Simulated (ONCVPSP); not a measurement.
**californium: ONCV pseudisation with PW91, scalar-relativistic reference atom.**

| Property | Result |
| --- | --- |
| Element | Cf |
| Generator | ONCVPSP 4.0.1 |
| Type | optimised norm-conserving Vanderbilt (ONCV) |
| Functional | PW91 |
| Relativity | scalar-relativistic |
| Frozen core | [Xe] 4f14 5d10 |
| Valence charge | 20 |
| Reference configuration | 5f9 6s2 6p6 6d1 7s2 |
| Partial waves | 6s+7s: rc 2.05 bohr, ncon 4, nbas 7, qcut 4.9 1/bohr, 2 projectors; 6p: rc 2.05 bohr, ncon 4, nbas 8, qcut 7.2 1/bohr, 2 projectors, debl 2.8 Ha; 6d: rc 2.35 bohr, ncon 4, nbas 7, qcut 4.1 1/bohr, 2 projectors, debl 2.5 Ha; 5f: rc 1.50 bohr, ncon 3, nbas 8, qcut 12.9 1/bohr, 1 projector |
| Local potential | polynomial inside 1.15 bohr (lpopt 5, dvloc0 0 Ha) |
| Core correction | Teter function, fcfact 4.75, rcfact 1.75 |

* Cutoffs needed: 58 Ha and 66 Ha (the cutoffs (Ha) at which the residual kinetic energy of the hardest occupied pseudo-wave falls to 1 and 0.1 mHa per electron)
* Ghost test: ghosts flagged at negative energy: s at -148.0 eV; GHOST(+) flagged for p at 25.2 eV, d at 122.1 eV; a true bound ghost makes a file unfit for plane-wave use
* Largest excitation error: -97 meV (all-electron minus pseudo) for 5f10 6s2 6p6 6d0 7s0, out of 4 test configurations
* rms error of d²Exc/dni dnj: 3.88 mHa without and 2.90 mHa with the model core

Time and hardware: the ONCVPSP run behind this took 8.2 s of wall time on one thread (processor not recorded).
